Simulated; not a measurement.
Reactions of `B[SiH2]CCl`.

Gas-phase electronic energies from the program, PBE0-D4/def2-TZVP geometries. CCSD(T)/CBS adds triple-zeta CCSD(T) − MP2 to the extrapolated MP2 energy (def2 sets, frozen cores). This one scheme is used for every species. Functionals use def2-TZVPP. For Br, Ga outer-core shells are correlated without core-valence functions, which leaves a few kJ/mol of doubt a bond. Scalar relativity is left out up to krypton. Each species was taken in one conformer, which may not be the lowest. Close contacts that the SMILES don't draw, and that count in the energies: Cl···B 2.22 Å in `B[SiH2]CCl`; Ga···Cl 2.76 Å in `ClC[SiH2][GaH2]`; Br···B 2.32 Å in `BCBr`.

```csv
reaction,r2SCAN-D4 (kcal/mol),CCSD/CBS(def2) (kcal/mol)
`B[SiH2]CCl` + `BCS` → `B[SiH2]CS` + `BCCl`,1.0,-2.1
`B[SiH2]CCl` + `O[SiH2]F` → `B[SiH2]O[SiH2]F` + `CCl`,-24.4,-28.7
`B[SiH2]CCl` + `C=C[NH][GaH2]` → `ClC[SiH2][GaH2]` + `BNC=C`,-31.7,-32.7
`B[SiH2]CCl` + `O[SiH2]CBr` → `O[SiH2][SiH2]CCl` + `BCBr`,-7.9,-7.9
`B[SiH2]CCl` + `CCO` → `B[SiH2]OCC` + `CCl`,-21.0,-24.5
`B[SiH2]CCl` + `FCCl` → `B[SiH2]C(F)Cl` + `CCl`,3.8,1.1
`B[SiH2]CCl` + `N[SiH](F)Cl` → `N[SiH2]CCl` + `B[SiH](F)Cl`,7.5,4.2
`B[SiH2]CCl` + `C[SiH](S)S` → `S[SiH2]CCl` + `B[SiH](C)S`,3.7,0.1
`B[SiH2]CCl` + `C=CC[SiH3]` → `B[SiH2]C[SiH3]` + `C=CCCl`,-2.9,-6.1
`B[SiH2]CCl` + NH₃ → `N[SiH2]CCl` + BH₃,-13.6,-18.2
```

Question: Give the CCSD(T)/CBS values in the same order. (Estimate.)

Answer: Computed: -0.4, -26.2, -31.9, -7.5, -22.4, 2.6, 5.8, 1.9, -4.5, -16.2 kcal/mol.

Largest T1 diagnostic: 0.014, for `C=C[NH][GaH2]`.

Wall times of runs on species here (4 to 14 atoms): PBE0-D4/def2-TZVPP single point (28 runs), 0.45 to 8.5 s each; r2SCAN-D4/def2-TZVPP single point (28 runs), 0.9 to 13 s each; CCSD(T)/def2-TZVPP single point (28 runs), 0.85 s to 13 min each; PBE0-D4/def2-TZVP vibrational analysis (25 runs), 3.5 s to 5.8 min each. They ran on 2 to 4 threads of various AMD EPYC, Arm Neoverse and Intel Xeon processors (where recorded). Some hosts were shared, so the times are rough. The program was a development build.
